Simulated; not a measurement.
`[CH3][Sn]([CH3])([CH3])[Cl]`. The species carries charge 0 and has multiplicity 1. Sn: def2 effective core potential.

```xyz
14

C    -1.2752   -1.6020   -0.3009
Sn    0.2262   -0.0871   -0.2690
C    -0.5064    1.8520   -0.7723
C     1.4298   -0.1145    1.4918
Cl    1.6994   -0.6543   -2.0215
H    -0.8138   -2.5767   -0.1435
H    -2.0106   -1.4227    0.4851
H    -1.7773   -1.5982   -1.2683
H     0.3272    2.5506   -0.8416
H    -1.2050    2.2021   -0.0106
H    -1.0171    1.8110   -1.7343
H     0.8293    0.1460    2.3649
H     2.2428    0.6041    1.3893
H     1.8507   -1.1102    1.6311
```

Q: List the harmonic frequencies (cm⁻¹, unscaled) at PBE0-D4/def2-TZVP. (Best estimate.)

A: The calculation gave: 73, 78, 78, 120, 120, 137, 138, 138, 351, 519, 547, 547, 689, 725, 725, 790, 794, 794, 1222, 1222, 1231, 1442, 1448, 1448, 1451, 1451, 1459, 3065, 3065, 3066, 3160, 3160, 3160, 3170, 3170, 3170.

Q: Is this a minimum?

A: Yes, all 36 modes are real.

Q: Give the ideal-gas thermochemistry at 298.15 K and 1 bar (rigid rotor, harmonic oscillator; point group C3v, symmetry number 3).

A: Zero-point energy 286.7 kJ/mol; H(298) − E = 315.8 kJ/mol; entropy 414.8 J/(mol·K), of which translation 174.9, rotation 109.2, vibration 130.7; G(298) − E = 192.1 kJ/mol. Modes under 100 cm⁻¹ are hindered rotations or soft bends, so the harmonic entropy is rough.

Wall-clock times of runs on this molecule (14 atoms): PBE0-D4/def2-TZVP relaxation, 26 s; PBE0-D4/def2-TZVP vibrational analysis, 2.7 min. They ran on one NVIDIA H100 GPU, with 2 threads of AMD EPYC 7R13. The hosts and some GPUs were shared, so the times are rough. The program was a development build.
